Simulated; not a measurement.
Program: an electronic-structure code. Geometries: PBE0-D4/def2-TZVP. ΔE: electronic, gas phase. CCSD(T)/CBS is the MP2 limit (def2-TZVPP, def2-QZVPP) plus CCSD(T) − MP2 in def2-TZVPP, frozen cores. This one scheme is used for every species. For Ge outer-core shells are correlated without core-valence functions, which leaves a few kJ/mol of doubt a bond. Scalar relativity is left out up to krypton. Each species was taken in one conformer, which may not be the lowest.

Consider the substitution at a C–S bond: `NC[S][GeH3]` + `N=CS` → `NC/N=C/S` + `[SH][GeH3]`.

```
      species  CCSD/CBS(def2) energy (Eh)
`NC[S][GeH3]`                 -2570.82187
       `N=CS`                  -492.27896
   `NC/N=C/S`                  -586.81825
 `[SH][GeH3]`                 -2476.28278
```

(1) Work out ΔE.

Largest T1 diagnostic among the species: 0.014.

Results:

(1) ΔE = (-586.81825) + (-2476.28278) − (-2570.82187) − (-492.27896) = -0.00020 Eh = -0.01 eV. CCSD(T)/CBS gives +0.01 eV.

The D4 term adds +0.06 eV with B3LYP and +0.03 eV with PBE0; it sums over pairs of atoms, weighted by their polarisabilities, and B3LYP, whose exchange is more repulsive, gets the larger term. In def2-TZVPP, CCSD(T) changes the Hartree–Fock value by +0.10 eV (the triples alone add +0.02 eV) and MP2 changes it by +0.13 eV.

B3LYP here is the variant with VWN-RPA as its local correlation; programs differ in this.

Wall-clock times of runs on species here (6 to 11 atoms): PBE0-D4/def2-TZVPP single point (4 runs), 1.2 to 2.1 s each; PBE0-D4/def2-TZVP vibrational analysis (3 runs), 33 s to 2.1 min each. They ran on 2 to 4 threads of various AMD EPYC, Arm Neoverse and Intel Xeon processors (where recorded). Some hosts were shared, so the times are rough. The program was a development build.
